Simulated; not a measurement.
**Energy profile**

The step: CH₆BN ([BH2][NH][CH3]) + AsH₃ → BAsH₄ ([BH2][AsH2]) + CH₅N ([CH3][NH2]) (still joined by a long B–N bond); bonds formed: B1–As7, N2–H6; bonds broken: H6–As7; bonds weakened to dative contacts: B1–N2 (atoms numbered as in the saddle structure below).

B1  (-0.721, 0.868, 0.384)
N2  (0.087, -0.341, 0.833)
C3  (-0.242, -1.671, 0.380)
H4  (-0.686, 1.807, 1.126)
H5  (-1.725, 0.632, -0.226)
H6  (0.583, 0.516, -0.188)
As7  (0.448, 1.847, -1.420)
H8  (0.556, -0.282, 1.721)
H9  (-0.349, -1.667, -0.709)
H10  (0.551, -2.378, 0.632)
H11  (-1.187, -2.033, 0.802)
H12  (1.897, 2.007, -0.973)
H13  (0.787, 0.697, -2.362)
(Å)

Electronic energies by CCSD(T) at an estimated basis limit (MP2 extrapolated from triple and quadruple zeta, plus CCSD(T) − MP2 in triple zeta), on PBE0-D4/def2-TZVP structures; CH9AsBN, singlet; no counterpoise correction. Computed with an electronic-structure code (basis: def2-TZVPP and def2-QZVPP); correlated methods freeze the cores. Filled d shells of the heavier atoms are correlated. The def2 sets are not built for correlating such inner shells, so the correlated values are less sure here. Extrapolation: Hartree–Fock as exp(−7.88 √X), correlation as X^−2.97.

Problem. Give the profile in eV, counted from the separated reactants. (To be estimated.)

Solution. By the calculation:
| point | eV |
| --- | --- |
| separated: CH6BN (linked as [BH2][NH][CH3]; B1, N2, C3, H4, H5, H8, H9, H10, H11; singlet) + AsH3 (H6, As7, H12, H13; singlet) | 0.000 |
| start structure | -0.086 |
| saddle | 1.633 |
| end structure | -0.192 |
| separated: BAsH4 (linked as [BH2][AsH2]; B1, H4, H5, As7, H12, H13; singlet) + CH5N (linked as [CH3][NH2]; N2, C3, H6, H8, H9, H10, H11; singlet) | 1.376 |

T1 diagnostic: at most 0.014.

For scale, one of the runs: CCSD(T)/def2-TZVPP, 267 basis functions, launched by `dft run in.yaml --threads 8 --pin off --events-out ev --progress --plain --max-ram 19148MiB`. Hardware: 8 CPU threads of an Arm Neoverse V2, shared host. Wall time 110 s; peak host memory 7 GiB.
